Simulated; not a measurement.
Li2+, configuration 1s0.5 2p0.5 (fractional occupations, a model configuration).

All-electron calculation, Dirac Kohn-Sham, PBE, spin-unpolarised, spherical densities, finite nucleus; open shells are shared between the two j in proportion to 2j + 1; Fermi nuclear charge, rms radius 2.444 fm. Program: a radial shooting solver on a logarithmic mesh with Libxc functionals.

Energy parts (eV):
part                    energy
total                  -75.578
kinetic                 75.342
electron-nucleus      -151.724
Hartree                 12.616
exchange-correlation   -11.812

Orbitals (lengths in bohr, moments of r in powers of bohr; <r^-3> diverges for s and p1/2; r(90%) holds 90 % of the orbital's charge):
\begin{tabular}{lrrrrr}
orbital & occ. & eigenvalue (eV) & <r^-3> & <1/r> & r(90%) \\ \hline
1s1/2 & 0.5 & -110.7503 & - & 3.038 & 0.883 \\
2s1/2 & 0 & -22.5938 & - & 0.6898 & 3.27 \\
2p1/2 & 0.166667 & -21.2945 & - & 0.6790 & 2.99 \\
2p3/2 & 0.333333 & -21.2917 & 0.8743 & 0.6788 & 2.99 \\
\end{tabular}

The highest occupied level is 2p3/2 at -21.292 eV. The configuration is held as typed, so some empty levels lie below it. The density falls to 0.001 e/bohr^3 at r = 2.79 bohr. Summed over all electrons, <r^2> = 2.249 bohr^2, which gives a Langevin (diamagnetic) susceptibility term of -1.78 x 10^-6 cm^3/mol. The electron density at the nucleus is 4.515 e/bohr^3.

Time and hardware: the run behind this took 0.04 s on one thread (processor not recorded).
